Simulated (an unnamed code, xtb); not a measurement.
# C2H9BN2Si: 4 structures ranked

4 gas-phase structures of C2H9BN2Si, from a drawn sample of its isomers (lower ones may exist). Each was relaxed with GFN2-xTB:

A. `C[Si@@H]1CNBN1`, a singlet
B. `BN1CCN[SiH2]1`, a singlet
C. `CB1CN[SiH2]N1`, a singlet
D. `CC#[N+][BH2-]N[SiH3]`, a singlet

Question: Make a reasoned guess at their ranking by r2SCAN-D4/def2-SVP single-point energy.

Answer: Calculated order at r2SCAN-D4/def2-SVP: A (0.0), C (10.4), B (38.7), D (68.8) kcal/mol.

Energies above the lowest of each column, in kcal/mol; the last columns are at PBE0-D3(BJ)/def2-SVP geometries and were run for some of them only (a dash: not run or not comparable):

```csv
structure,GFN2-xTB,HF/STO-3G,r2SCAN-D4/def2-SVP,PBE0-D3(BJ)/def2-SVP,CCSD(T)/def2-SVP + ΔMP2/def2-TZVPP
A,8.8,0.0,0.0,0.0,0.0
C,7.8,20.9,10.4,10.2,8.7
B,0.0,38.1,38.7,37.8,34.6
D,45.5,103.9,68.8,–,–
```

CCSD(T)/def2-SVP + ΔMP2/def2-TZVPP puts A lowest of those it was run on; GFN2-xTB picks B. Flexible structures stand in one conformer each, not always the lowest. Frequencies (GFN2-xTB) were run for A, B, C alone. ΔMP2 is the change of the MP2 energy from the smaller to the larger basis.

Over these structures GFN2-xTB departs from r2SCAN-D4/def2-SVP by 17.0 kcal/mol on average once a common shift is removed. The r2SCAN-D4/def2-SVP energy: about 1.7 s on a shared host (unnamed code).

Hardware used for the timed runs behind this: 4 threads of Arm Neoverse V1. The machines were shared, and the unnamed code was a development build.
